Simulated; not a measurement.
Q: Species: Ds. Configuration: [Rn] 5f14 6d9 7s1 (a chosen configuration; the ground configuration is not known). Method: Dirac Kohn-Sham, BLYP, spin-unpolarised, spherical densities, finite nucleus; open shells are shared between the two j in proportion to 2j + 1; Fermi nuclear charge, rms radius 6.05 fm (estimated from 0.836 A^(1/3) + 0.57 fm); computed with a radial shooting solver on a logarithmic mesh with Libxc functionals. Some entries of the table are withheld. Estimate them.

| orbital | occ. | eigenvalue (eV) | <r> (bohr) | <1/r> (bohr^-1) |
|---|---|---|---|---|
| 1s1/2 | 2 | -182204.0 | 0.01017 | 177.5 |
| 2s1/2 | 2 | -36682.11 | 0.04172 | 47.26 |
| 2p1/2 | 2 | -35726.10 | (1) | 47.81 |
| 2p3/2 | 4 | -25939.68 | (2) | 28.14 |
| 3s1/2 | 2 | -9768.499 | 0.1103 | 16.64 |
| 3p1/2 | 2 | -9298.812 | 0.1021 | 16.67 |
| 3p3/2 | 4 | -6943.352 | 0.1253 | 11.44 |
| 3d3/2 | 4 | -6201.597 | 0.1069 | 11.34 |
| 3d5/2 | 6 | -5789.657 | 0.1133 | 10.53 |
| 4s1/2 | 2 | -2752.730 | (3) | 7.087 |
| 4p1/2 | 2 | -2523.578 | 0.2324 | 7.012 |
| 4p3/2 | 4 | -1857.803 | 0.2750 | 5.230 |
| 4d3/2 | 4 | -1499.280 | 0.2666 | 5.062 |
| 4d5/2 | 6 | -1389.624 | 0.2781 | 4.773 |
| 4f5/2 | 6 | -918.4707 | 0.2577 | 4.557 |
| 4f7/2 | 8 | -886.4676 | 0.2631 | 4.449 |
| 5s1/2 | 2 | -694.1276 | 0.4706 | 3.266 |
| 5p1/2 | 2 | -592.7632 | 0.4790 | (4) |
| 5p3/2 | 4 | -405.1822 | 0.5640 | (5) |
| 5d3/2 | 4 | (6) | 0.5996 | 2.265 |
| 5d5/2 | 6 | (7) | 0.6257 | 2.146 |
| 6s1/2 | 2 | -116.9636 | 0.9783 | 1.428 |
| 6p1/2 | 2 | -81.7393 | 1.052 | (8) |
| 5f5/2 | 6 | -57.7090 | 0.7450 | 1.751 |
| 5f7/2 | 8 | -52.3505 | 0.7637 | 1.704 |
| 6p3/2 | 4 | -45.2103 | 1.298 | (9) |
| 7s1/2 | 1 | -7.9529 | 2.669 | 0.4798 |
| 6d3/2 | 3.6 | -7.1847 | 1.842 | 0.7113 |
| 6d5/2 | 5.4 | -4.7801 | 2.040 | 0.6439 |
| 7p1/2 | 0 | -2.3126 | 3.700 | 0.3467 |

A: 
(1) 2p1/2 <r> (bohr): 0.03253
(2) 2p3/2 <r> (bohr): 0.04556
(3) 4s1/2 <r> (bohr): 0.2368
(4) 5p1/2 <1/r> (bohr^-1): 3.164
(5) 5p3/2 <1/r> (bohr^-1): 2.472
(6) 5d3/2 eigenvalue (eV): -257.1117
(7) 5d5/2 eigenvalue (eV): -230.2750
(8) 6p1/2 <1/r> (bohr^-1): 1.312
(9) 6p3/2 <1/r> (bohr^-1): 1.009

Run time: the calculation behind this took 0.19 s on one thread (processor not recorded).
